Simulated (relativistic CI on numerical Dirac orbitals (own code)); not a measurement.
**Sensitivity of the levels of Sg8+ to α and to the nuclear radius**

Calculated at this level of theory: Dirac-Coulomb-Breit CI, separate exchange-only KLI orbitals for each configuration, derivatives by finite differences, unscaled Slater integrals, QED left out (own radial code, finite nucleus).

CI space (outside the closed core [Xe] 4f14 5d10): 5f¹²6s²6p⁶, 5f¹⁴6s²6p⁴, 5f¹³6s²6p⁵, 5f¹³6s²6p⁴6d, 5f¹⁴6s6p⁵, 5f¹³6s²6p⁴7s, 5f¹⁴6p⁶, 5f¹³6s6p⁶. Levels of other configurations are missing.

With x = (α/α₀)² − 1 an excitation energy changes as ω = ω₀ + qx; K = 2q/ω₀ is the relative enhancement. Terms are leading LS components, so labels can repeat. The field-shift factor is F = δν/δ⟨r²⟩ for the transition from the lowest level.

Lowest level 5f¹³6s²6p⁵ ³F4.

```csv
Level,ω₀ (cm⁻¹),q (cm⁻¹),F (GHz/fm²)
5f¹³6s²6p⁵ ¹F3,3141.1,28810,-19.2
5f¹³6s²6p⁵ ³G5,5871.3,27180,-17.5
5f¹⁴6s²6p⁴ ³P2,6001.3,137500,-92.3
5f¹²6s²6p⁶ ³H6,8560.7,-120600,83.4
5f¹²6s²6p⁶ ³F4,16248.9,-88250,62.9
5f¹³6s²6p⁵ ¹D2,19749.2,-9695,8.77
5f¹³6s²6p⁵ ³F3,28018.5,40560,3.05
5f¹⁴6s²6p⁴ ¹S0,28746.2,125400,-96.1
5f¹³6s²6p⁵ ³D2,32397.6,2908,16.4
5f¹²6s²6p⁶ ³H5,36423.9,-97070,97.4
5f¹²6s²6p⁶ ³F4,38723.5,-43400,60.6
5f¹³6s²6p⁵ ³F2,40612.1,4268,14.8
5f¹²6s²6p⁶ ³F3,44977.7,-85540,90.6
```

At this charge configurations can still be misplaced by up to about 7 % of their energy. Levels and lines within the n = 5 or 6 shells can be off by up to 10 % or somewhat more, and those that change n by about 2 %, since core polarisation is missing. Levels that differ in their count of f electrons can be misplaced by several ten thousand cm⁻¹, since the correlation energy of f electrons is missing or only estimated; rates across such gaps can be off by orders of magnitude. The computed lowest level isn't the tabulated ground level, which NIST ASD gives as 5f12 3H6.

Problem. Which transition from the lowest level has the largest |K|?

Solution. 5f¹⁴6s²6p⁴ ³P2 at 6001.3 cm⁻¹, K = 45.8.
